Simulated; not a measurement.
Values are calculated unless marked as measured or tabulated.
Q: Level of theory: scalar-relativistic Kohn-Sham, SCAN, spin-polarised, spherical densities, finite nucleus; open shells are filled with parallel spins first (spin-orbit coupling, left out, can overturn this in heavy ions); meta-GGA in the generalised Kohn-Sham scheme; Fermi nuclear charge, rms radius of each element as measured or else 0.836 A^(1/3) + 0.57 fm (a radial shooting solver on a logarithmic mesh with Libxc functionals). Each species is in its NIST ground configuration. Rank Os2+, Pb2+, Rn2+, Pt2+, Bi2+, Ta2+, Hg2+, Re2+, W2+, Ir2+, Hf2+, At2+, Tl2+, Au2+, Po2+ by mean radius of the outermost orbital (bohr), largest first.

A: Bi2+ 2.60, Po2+ 2.45, At2+ 2.33, Tl2+ 2.27, Rn2+ 2.25, Pb2+ 2.17, Hf2+ 2.09, Ta2+ 1.97, W2+ 1.86, Re2+ 1.76, Os2+ 1.71, Ir2+ 1.63, Pt2+ 1.56, Au2+ 1.49, Hg2+ 1.43.

Timing: 30 timed runs behind this needed 0.3 to 0.51 s of wall time each (median 0.31 s), on one thread (processor not recorded).
